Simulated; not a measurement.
The gradient vanishes at this geometry of H2Sn.

```xyz
3

Sn     0.0155     0.8315    -0.0011
H     -1.2663    -0.3923     0.0001
H      1.2509    -0.4391     0.0011
```
Charge 0, spin multiplicity 1.

Q: A frequency calculation with PBE0/def2-TZVP with def2 ECPs, unrestricted follows. What does it show?

A: Minimum. Vibrational wavenumbers (cm⁻¹): 790, 1734, 1737. No other multiplicity that converged ends lower. At this point <S²> = 0.00. Spin–orbit coupling is left out, which matters for heavy atoms.
